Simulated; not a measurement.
Several starts with the same atoms were relaxed. C2H8Ge2, drawn as C=[CH][GeH2][GeH3]. Multiplicity 1 throughout.

Atoms are numbered as in this geometry, which each start damages in one way:

```xyz
12

C     -2.4543    -0.5541    -0.0294
C     -1.1316    -0.7102    -0.0017
Ge     0.0374     0.8163    -0.0206
Ge     2.3107     0.0716     0.0394
H     -3.1044    -1.4228    -0.0184
H     -2.8964     0.4366    -0.0631
H     -0.7027    -1.7064     0.0319
H     -0.2051     1.6361    -1.3134
H     -0.2504     1.7021     1.2183
H      2.5474    -0.7513     1.3314
H      3.2567     1.2994     0.0243
H      2.5926    -0.8173    -1.1987
```
Charge 0, spin multiplicity 1.

A. H9 moved onto C1
B. H10 moved onto C2
C. bond C1-H5 stretched by 1.4 A

Q: From which guess does PBE0/def2-TZVP, restricted reach the lowest energy?

A: C (final structure: same bonds; C1).

```csv
,first stationary point,final structure,point group,ΔE (kcal/mol)
A,minimum,C/[CH]=[GeH]/[GeH3],Cs,12.1
B,very flat minimum,complex of C2H4 + Ge2H4 (closest contact C···Ge 2.8 Å),C1,32.4
C,"first-order saddle (Cs; mode on H; against the end: another conformation, C–C–Ge–Ge torsions 180° against 115°)",same bonds,C1,0.0
```

A symmetric start tends to keep its symmetry and may stop on a saddle point; such points were followed down their imaginary modes. ΔE is the electronic energy of the final structure above the lowest one found. Bonds are judged by distance (1.2 times the sum of covalent radii, 1.32 for bridging hydrogen, 1.5 where pieces are held stiffly; atoms across a flat four-ring of two O, N, S or halogen bridges, and doubly bridged s-block atoms, are not joined). An optimiser finds the nearest stationary point, so a lower structure may exist.
